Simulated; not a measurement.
Ideal-gas functions of H3InOSSe, SMILES `[OH][In]([SH])[SeH]` at 600 K and 1 bar, from a frequency run at PBE0-D4/def2-TZVP.

Molar mass 244.87 g/mol, point group Cs (symmetry number 1), electronic degeneracy 1, moments of inertia 154.449, 520.757, 675.206 u Å². Harmonic wavenumbers (cm⁻¹, unscaled): 65, 105, 110, 167, 233, 237, 272, 363, 596, 604, 675, 807, 2443, 2704, 3893.

Use S(trans) = R[1.5 ln M + 2.5 ln T − 1.1517]; rotational temperatures θ = 24.2544 K / I; S(rot) = R[ln(√π/σ · √(T³/θAθBθC)) + 1.5]; for each mode x = 1.438777 ν̃/T, S = R[x/(eˣ − 1) − ln(1 − e⁻ˣ)] and H = RT x/(eˣ − 1); 1 cm⁻¹ = 0.0119627 kJ/mol; R = 8.31446 J/(mol·K).

By hand: the entropy, in J/(mol·K).

Translation 192.0. Rotation: θ = 0.157, 0.0466, 0.0359 K, giving 131.3. Vibration, mode by mode: 23.78, 19.80, 19.42, 15.98, 13.26, 13.12, 12.01, 9.73, 6.02, 5.93, 5.16, 4.01, 0.16, 0.10, 0.01, in all 148.5. Electronic 0.0. Sum 471.8 J/(mol·K).

By hand: H − E and G − E in kJ/mol, counted from the electronic energy.

Zero-point energy ½ × 13274 × 0.0119627 = 79.4; thermal vibration 39.7; translation, rotation and pV give 4 RT = 20.0. H − E = 139.1 kJ/mol, and G − E = 139.1 − 600 × 471.8/1000 = -144.0 kJ/mol.

Vibration gives 31 % of the entropy, 63.0 J/(mol·K) of it from the modes under 150 cm⁻¹: soft modes count most, and the harmonic formula is weakest for them. The sum counts one conformer and one mirror image; others add a mixing term.

Wall-clock times of runs on this molecule (7 atoms): PBE0-D4/def2-TZVP relaxation, 37 s; PBE0-D4/def2-TZVP vibrational analysis, 2.2 min. They ran on 4 threads of Arm Neoverse V1. The hosts were shared, so the times are rough. The program was a development build.
